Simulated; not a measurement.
A nudged elastic band was laid between two geometries of AlF2H + H3P (8 atoms, charge 0, multiplicity 1).

Method: RKS PBE-D4/6-31G*.

```
movable images  : 5
climbing image  : yes
spring          : 5.0 eV/Å²
optimiser       : quadratic models (default)
start path      : through a guess of the saddle point
force threshold : 0.03 eV/Å
iteration limit : 60
end points      : relaxed
```

Image 0:

```xyz
8
Properties=species:S:1:pos:R:3
Al 0.045 -0.013 0.047
H -0.140 0.655 1.470
F 1.550 -0.082 -0.672
F -1.278 -0.342 -0.916
P 0.233 -3.014 1.068
H -0.807 -2.466 0.240
H 1.283 -2.281 0.413
H 0.062 -2.037 2.106
```

Image 6:

```xyz
8
Properties=species:S:1:pos:R:3
Al 0.027 -0.765 -0.095
H 0.251 0.498 2.053
F 1.342 0.256 -0.217
F -1.451 -0.175 -0.589
P 0.238 -2.939 0.693
H -0.559 -3.472 -0.378
H 1.478 -3.141 -0.004
H -0.379 0.159 2.293
```

**Question.** Which bonds break or form, and what moves?

**Answer.** Bonds broken: Al1–H2, P5–H8. Bonds formed: Al1–P5, H2–H8. AlF2H + H3P becomes AlF2H2P + H2.

**Question.** What energy profile does the band end with?

**Answer.** It converged. The highest image is number 3 of 0 to 6, 107.8 kJ/mol above the first end and 134.8 kJ/mol above the last; the last end lies 27.0 kJ/mol below the first. A vibrational analysis at the climbing image gives one clearly imaginary mode, 1182i cm⁻¹: a first-order saddle point. The orbitals stay closed-shell, which can raise the energy where a bond breaks towards radicals; this wasn't checked here.

| image | path coordinate (Å) | energy (kJ/mol) | Al1–H2 (Å) | P5–H8 (Å) | Al1–P5 (Å) |
| --- | --- | --- | --- | --- | --- |
| 0 | 0.00 | 0.0 | 1.58 | 1.44 | 3.18 |
| 1 | 0.60 | 0.6 | 1.58 | 1.45 | 3.14 |
| 2 | 1.20 | 24.6 | 1.60 | 1.49 | 2.88 |
| 3 | 1.80 | 107.8 | 1.73 | 1.82 | 2.53 |
| 4 | 2.54 | 8.7 | 2.13 | 2.38 | 2.32 |
| 5 | 3.27 | -24.1 | 2.52 | 2.99 | 2.32 |
| 6 | 4.01 | -27.0 | 2.50 | 3.54 | 2.32 |

**Question.** What is the geometry of the highest image?

**Answer.** 
```xyz
8
Properties=species:S:1:pos:R:3
Al 0.070 -0.408 0.078
H -0.134 0.160 1.703
F 1.538 0.068 -0.544
F -1.335 -0.234 -0.795
P 0.211 -2.682 1.171
H -0.750 -2.874 0.120
H 1.365 -2.652 0.316
H -0.018 -0.956 1.707
```

**Question.** What are the harmonic wavenumbers there?

**Answer.** 1182i, 121, 138, 189, 262, 370, 395, 500, 531, 749, 934, 953, 1073, 1194, 1544, 1709, 2330, 2358 cm⁻¹.

Time of the run: 85 s on 1 thread of AMD EPYC 9B45 (Zen 5), on a shared host, peak memory 0.16 GiB.
